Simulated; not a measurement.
PBE against B3LYP (VWN5) for ZrCl2(OH), multiplicity 2. Each level is taken at its own relaxed geometries (where no basis is named, def2-TZVP with def2 ECPs; DFT functionals carry a dispersion term only where D3 is named).

The structure compared is the lowest at B3LYP (VWN5) among those that both levels reach and that pass the checks made (modes over 15 cm⁻¹, clear bonding, no singlet with degenerate open orbitals and, where defined, T1 under 0.022 for singlets or 0.03 for open shells and <S²> within 0.1 of the pure value). Its geometry at B3LYP (VWN5):

```xyz
5

Zr     0.4499     0.2057     0.0000
Cl     2.3567    -1.2000     0.0000
Cl     0.6297     2.5677     0.0000
O     -1.2828    -0.5883     0.0000
H     -2.1535    -0.9851     0.0000
```
Charge 0, spin multiplicity 2.

| quantity | PBE | B3LYP (VWN5) | PBE − B3LYP (VWN5) |
|---|---|---|---|
| mean Cl–Zr bond (Å) | 2.357 | 2.369 | -0.012 |
| mean O–H bond (Å) | 0.965 | 0.957 | +0.008 |
| mean O–Zr bond (Å) | 1.903 | 1.906 | -0.002 |
| highest mode (cm⁻¹) | 3830 | 3921 | -91 |
| harmonic zero-point energy (kcal/mol) | 8.71 | 9.02 | -0.31 |

The ab initio and DFT runs are unrestricted. Only some starts were tried; other isomers or loose complexes may lie lower. Modes are matched by rank, not by symmetry. 

B3LYP (VWN5) is itself an approximate functional, so these are differences between two approximations. Differences are taken before rounding.
Like structures have the same bonds, angles within 12° and torsions within 30°; open shells and d-metal species must also agree within 0.045 Å and 12 % in the top mode, and such a diatomic may not be both longer by over 0.015 Å and stiffer by over 3 % at one level, to screen out the grossest mismatches of electronic state.
Spin–orbit coupling is left out, which matters for heavy atoms. The multiplicity was held at 2; other spin states were not compared, and one may lie lower.
Bonds are judged by distance (1.2 times the sum of covalent radii, 1.32 for bridging hydrogen, 1.5 where pieces are held stiffly; atoms across a flat four-ring of two O, N, S or halogen bridges, and doubly bridged s-block atoms, are not joined).
